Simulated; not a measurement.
Isolated molecules relaxed with PBE0-D4/def2-TZVP; ΔE leaves out vibrations. CBS: MP2 limit from def2 TZ/QZ plus the TZ coupled-cluster correction, frozen cores. Functionals use def2-TZVPP. Each species was taken in one conformer, which may not be the lowest.

`C=CO[SiH2][SiH3]` + `O=CN[SiH3]` → `C=CN([SiH3])C=O` + `O[SiH2][SiH3]`  (substitution at a C–O bond)

```json
{"level": "PBE-D4", "ΔE (kJ/mol)": "-17.9", "difference from CCSD(T)/CBS": "2.1"}
{"level": "r2SCAN-D4", "ΔE (kJ/mol)": "-16.4", "difference from CCSD(T)/CBS": "3.6"}
{"level": "PBE0-D4", "ΔE (kJ/mol)": "-18.1", "difference from CCSD(T)/CBS": "1.9"}
{"level": "ωB97X-V", "ΔE (kJ/mol)": "-13.1", "difference from CCSD(T)/CBS": "6.9"}
{"level": "ωB97M-V", "ΔE (kJ/mol)": "-14.2", "difference from CCSD(T)/CBS": "5.8"}
{"level": "B2PLYP", "ΔE (kJ/mol)": "-14.1", "difference from CCSD(T)/CBS": "5.9"}
{"level": "r2SCAN", "ΔE (kJ/mol)": "-15.8", "difference from CCSD(T)/CBS": "4.2"}
{"level": "PBE0", "ΔE (kJ/mol)": "-15.8", "difference from CCSD(T)/CBS": "4.2"}
{"level": "HF/def2-TZVPP", "ΔE (kJ/mol)": "-1.7", "difference from CCSD(T)/CBS": "18.3"}
{"level": "MP2/def2-TZVPP", "ΔE (kJ/mol)": "-24.2", "difference from CCSD(T)/CBS": "-4.2"}
{"level": "SCS-MP2/def2-TZVPP", "ΔE (kJ/mol)": "-18.9", "difference from CCSD(T)/CBS": "1.1"}
{"level": "HF/def2-QZVPP", "ΔE (kJ/mol)": "-1.2", "difference from CCSD(T)/CBS": "18.8"}
{"level": "MP2/def2-QZVPP", "ΔE (kJ/mol)": "-24.7", "difference from CCSD(T)/CBS": "-4.7"}
{"level": "HF/CBS(def2)", "ΔE (kJ/mol)": "-1.1", "difference from CCSD(T)/CBS": "18.9"}
{"level": "MP2/CBS(def2)", "ΔE (kJ/mol)": "-25.3", "difference from CCSD(T)/CBS": "-5.3"}
{"level": "CCSD/CBS(def2)", "ΔE (kJ/mol)": "-17.4", "difference from CCSD(T)/CBS": "2.6"}
{"level": "CCSD(T)/CBS", "ΔE (kJ/mol)": "-20.0", "difference from CCSD(T)/CBS": "0"}
```

Largest T1 diagnostic among the species: 0.015.

The D4 term adds −4.5 kJ/mol with B3LYP and −2.3 kJ/mol with PBE0; it sums over pairs of atoms, weighted by their polarisabilities, and B3LYP, whose exchange is more repulsive, gets the larger term. In def2-TZVPP, CCSD(T) changes the Hartree–Fock value by −17.3 kJ/mol (the triples alone add −2.6 kJ/mol) and MP2 changes it by −22.6 kJ/mol.

B3LYP here is the variant with VWN-RPA as its local correlation; programs differ in this.

CCSD(T)/CBS has its own doubt, a few kJ/mol and more with outer-core shells, so smaller differences from it don't rank the levels.

Wall-clock times of runs on species here (9 to 13 atoms): PBE-D4/def2-TZVPP single point (4 runs), 1.4 to 3.3 s each on 2 to 4 threads; r2SCAN-D4/def2-TZVPP single point (4 runs), 2.1 to 6 s each on 2 to 4 threads; wB97M-V/def2-TZVPP single point (4 runs), 5 to 15 s each on 2 to 4 threads; B97M-V/def2-TZVPP single point (3 runs), 7.5 to 13 s each on 2 to 4 threads; PBE0-D4/def2-TZVP relaxation (4 runs), 14 to 73 s each on 2 to 4 threads; CCSD(T)/def2-TZVPP single point (4 runs), 2.4 s to 4 min each on 2 to 4 threads, plus one NVIDIA H100 GPU for one of the runs. They ran on various AMD EPYC and Arm Neoverse processors. The hosts and some GPUs were shared with other jobs. The program was a development build.
